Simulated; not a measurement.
Values are calculated unless marked as measured or tabulated.
Ar4+, 14 electrons, occupied as [Ne] 3s2 4f2 (not the ground configuration). Code: a radial shooting solver on a logarithmic mesh with Libxc functionals. Model: scalar-relativistic Kohn-Sham, Wu-Cohen GGA, spin-polarised, spherical densities, finite nucleus; open shells are filled with parallel spins first; Fermi nuclear charge, rms radius 3.4274 fm.

Normalised radial functions P(r) = r R(r), r in bohr:

```
   r/bohr * 2p down (the largest magnitude, 1.58, reaches the edge; | marks zero)
 0.007851 *
  0.01022 |*
  0.01321 |*
  0.01706 | *
  0.02221 |  *
  0.02869 |   *
  0.03706 |     *
  0.04826 |         *
  0.06234 |              *
  0.08118 |                    *
   0.1049 |                            *
   0.1355 |                                     *
   0.1764 |                                              *
   0.2278 |                                                    *
   0.2943 |                                                      *
   0.3832 |                                                 *
    0.495 |                                       *
   0.6395 |                          *
   0.8327 |             *
    1.076 |     *
    1.389 | *
    1.809 *
    2.337 *
    3.019 *
    3.931 *
    5.078 *
    6.559 *
    8.541 *
```

2p down: eigenvalue -323.24 eV, 0 radial nodes, <r> = 0.373 bohr, 90 % of the charge inside 0.616 bohr.

The calculation behind this took 0.11 s (wall time) on one thread (processor not recorded).
